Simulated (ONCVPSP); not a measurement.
## Cutoff test, erbium, ONCV

ONCVPSP 4.0.1 input, shortened (lines: element, Z, core and valence counts, functional; n l f; lmax; l rc ep ncon nbas qcut; lloc lpopt rc5 dvloc0; l nproj debl; icmod fcfact rcfact), PBEsol, fully relativistic:

```
  Er 68.00   11    2  -116133      upf
    1    0    2.00
    2    0    2.00
    2    1    6.00
    3    0    2.00
    3    1    6.00
    3    2   10.00
    4    0    2.00
    4    1    6.00
    4    2   10.00
    5    0    2.00
    5    1    6.00
    4    3   12.00
    6    0    2.00
    3
    0    3.05    0.00    5    9    1.70
    1    3.10    0.34    4    7    2.80
    2    2.35    0.31    4    9    4.60
    3    0.90    0.00    4    8   20.80
    4    5    0.75    0.00
    0    2    2.70
    1    1    1.70
    2    2    3.70
    3    1    0.40
    0    0.00    0.00
```

Open shells are filled in proportion to 2j + 1.

In the d channel the program set the typed energies aside and used 0.050, 3.750 Ha (j = l + 1/2; the other j can differ).

Question: For each optimised wave give the share of its norm inside rc, the residual kinetic energy above qcut (Ha) and the cutoffs (Ha) for errors of 10, 1, 0.1 and 0.01 mHa per electron.

Answer:

```tsv
wave	norm inside rc	residual KE	10 mHa	1 mHa	0.1 mHa	0.01 mHa
6s	0.271	3.7e-03	1.0	2.6	9.7	19.2
s projector 2	0.168	5.8e-01	6.9	15.1	23.6	26.9
p projector 1 j=3/2	0.167	4.7e-04	1.2	2.2	12.8	16.5
p projector 1 j=1/2	0.187	3.6e-04	0.4	1.7	11.9	15.9
d projector 1 j=5/2	0.578	9.6e-05	6.5	8.6	11.0	39.0
d projector 2 j=5/2	0.172	3.1e-03	9.2	13.6	45.9	69.1
d projector 1 j=3/2	0.598	1.3e-04	6.7	8.8	11.8	47.7
d projector 2 j=3/2	0.175	4.0e-03	9.5	16.2	57.5	70.5
4f j=7/2	0.671	1.1e-04	146.4	169.7	280.4	not reached
4f j=5/2	0.686	5.0e-05	146.6	169.1	189.6	not reached
```

The occupied waves need 170 Ha and 280 Ha for 1 and 0.1 mHa. Note: ghosts flagged at negative energy: s at -581.6 eV, s at -66.5 eV, p3/2 at -407.5 eV, p3/2 at -24.8 eV, p1/2 at -401.8 eV and 1 more (a further GHOST(-) flag falls on a real empty level of the atom); GHOST(+) flagged for d5/2 at 264.9 eV, d3/2 at 343.9 eV. A true bound ghost makes a file unfit for plane-wave use. Tests left out (the all-electron energies of this program are off by 10 to 40 meV for near-neutral 4f atoms).

Time and hardware: the ONCVPSP run behind this needed 5.7 s (wall time) on one thread (processor not recorded).
